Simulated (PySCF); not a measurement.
Calculation: PySCF with B3LYP-D3(BJ)/def2-TZVP. Isolated molecules, 0 K electronic values unless said otherwise. B3LYP has the VWN-RPA correlation part, as in Gaussian. 

Reference species (SMILES): `CC1(C=C1)C` (neutral, multiplicity 1).

The HOMO–LUMO gap comes out as 6.87 eV and the HOMO is -6.98 eV.

Changed species: `CC1=C[C@@H]1C`.

**Question.** Give the shifts of the HOMO–LUMO gap and HOMO.

**Answer.** the HOMO–LUMO gap goes up by 0.03 eV, to 6.90 eV; the HOMO goes up by 0.36 eV, to -6.62 eV.
